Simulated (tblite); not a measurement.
Compound: C4H14NPSi.
Bonds: C1–C2, C2–C3, C3–N4, N4–C5, N4–Si6, Si6–P7. Hydrogens: H8, H9, H10 on C1; H11, H12 on C2; H13, H14 on C3; H15, H16, H17 on C5; H18, H19 on Si6; H20, H21 on P7.

The geometry is computed with GFN2-xTB (gas phase).

(1) List the bond lengths, angles and torsions at this level.

Answers

(1) 
```
                  bond  length (pm)
                 C1–C2        152.3
                 C2–C3        153.0
                 C3–N4        144.3
                 N4–C5        144.3
                N4–Si6        171.5
                Si6–P7        223.9
  C1–H8, C1–H9, C1–H10        108.8
        C2–H11, C2–H12        109.1
        C3–H13, C3–H14        109.4
C5–H15, C5–H16, C5–H17        109.3
      Si6–H18, Si6–H19        147.3
        P7–H20, P7–H21        138.0
```

Bonds in one row agree within 1 pm and their mean is given. A selection of angles:
```
      angle  degrees
   C2–C1–H8    110.6
   C2–C1–H9    110.5
   H8–C1–H9    108.4
   C1–C2–C3    111.5
  C1–C2–H11    109.4
  C3–C2–H11    109.5
  C3–C2–H12    108.4
 H11–C2–H12    107.9
   C2–C3–N4    113.9
  C2–C3–H13    109.4
  N4–C3–H13    108.7
  N4–C3–H14    107.9
 H13–C3–H14    108.1
   C3–N4–C5    114.3
  C3–N4–Si6    119.2
  C5–N4–Si6    123.3
  N4–C5–H15    109.7
  N4–C5–H17    112.5
 H15–C5–H16    108.6
 H15–C5–H17    108.3
  N4–Si6–P7    106.9
 N4–Si6–H18    105.6
 N4–Si6–H19    117.1
 P7–Si6–H18    114.5
 P7–Si6–H19    105.0
H18–Si6–H19    108.0
 Si6–P7–H20     93.6
 Si6–P7–H21     95.7
 H20–P7–H21     92.5
```

Torsions: C1–C2–C3–N4 -179° (antiperiplanar); C2–C3–N4–C5 -78° (synclinal); C3–N4–Si6–P7 176° (antiperiplanar). The mirror-image conformer, all signs reversed, is as good.

N4 (silicon-bound nitrogen) is almost planar (angles 123.3°, 119.2° and 114.3°, sum 356.8°, 0.16 Å off the plane of its three neighbours). Of the pairs four or more bonds apart, P7···H16 is among the closest relative to their van der Waals radii: 2.62 Å, 87 % of the sum of Bondi's values. P7 (three-coordinate phosphorus) is pyramidal (angles 95.7°, 93.6° and 92.5°, sum 281.7°, 0.84 Å off the plane of its three neighbours). Si6 (SiH2 silicon) is distorted tetrahedral (angles from 105.0° to 117.1°).

Point group: C1 (no symmetry element, even within 0.4 Å). Its GFN2-xTB frequencies are all real (lowest 41 cm⁻¹). The numbers are those of one conformer (C1–C2–C3–N4 -179°, C2–C3–N4–C5 -78°, C3–N4–Si6–P7 176°, N4–Si6–P7–H -165° and -72°).

Wall time of the runs with 21 atoms in the input: GFN2-xTB harmonic vibrations run, 0.75 s; GFN2-xTB geometry optimisation, 1.4 s. They ran on one thread of Arm Neoverse V2. This isn't a like-for-like benchmark. The hosts were shared with other jobs.
